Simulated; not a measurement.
Someone meant to run HF/def2-SVP run with an electronic-structure code on F3OW, doublet, at a GFN2-xTB geometry (such geometries of metal compounds can be far from the true shape) (the multiplicity is a formal guess) (core potentials on W).

The program was given this input:
Input:
```yaml
crystal:
  periodic: [false, false, false]
  atoms:
    - {symbol: W, position_ang: [0.07932574, 0.06417349, 0.03898352]}
    - {symbol: O, position_ang: [1.20918955, 0.69106163, -1.03814659]}
    - {symbol: F, position_ang: [0.88348104, -1.49232423, 0.63907654]}
    - {symbol: F, position_ang: [-1.40682802, -1.04599083, -0.16772679]}
    - {symbol: F, position_ang: [-1.20372208, 1.39638939, 0.13091607]}
basis:
  gaussian:
    orbitals: def2-SVP
hamiltonian:
  xc: hf
```

Output, abridged:

```
Functional definition: HF
825 factors; integrals over basis functions are off by at most 7.8e-4 eV
mean field evaluation 1: about -11944.1472 eV, gradient 7.4e1 eV
mean field evaluation 2: about -11944.3097 eV, gradient 7.4e1 eV
mean field evaluation 4: about -11955.4516 eV, gradient 1.6e1 eV
mean field evaluation 8: about -11956.0713 eV, gradient 1.1e0 eV
mean field evaluation 16: about -11886.4198 eV, gradient 7.3e2 eV
mean field evaluation 32: about -11857.1430 eV, gradient 7.3e2 eV
mean field evaluation 64: about -11955.2798 eV, gradient 4.3e0 eV
mean field evaluation 96: about -11950.5854 eV, gradient 3.5e0 eV
mean field evaluation 128: about -11951.4141 eV, gradient 1.8e0 eV
mean field -11956.08230941 eV, -439.3779207472 hartree, gradient 2.7e-5 eV, S^2 0.750000; 3 other end points of the search recorded, 0 dependent functions left out
reference -11956.08230941 eV, -439.3779207472 hartree; 25, 24 occupied and 63, 64 virtual orbitals, 825 factors
Total energy: -11956.08230941 eV, -439.3779207472 hartree
```

Find the mistake and give the fix.

The magnetization block was left out for an open shell. The run ends without an error, but with the result of another method (restricted open-shell): -439.37792 Eh against -439.38034 Eh for the correct input (1.52 kcal/mol). Signs: <S^2> 0.75 in place of 0.76. Mend: spin_polarized with the unpaired electrons.
```diff
   xc: hf
+magnetization: {spin_polarized: true, initial_magnetization: 1}
```
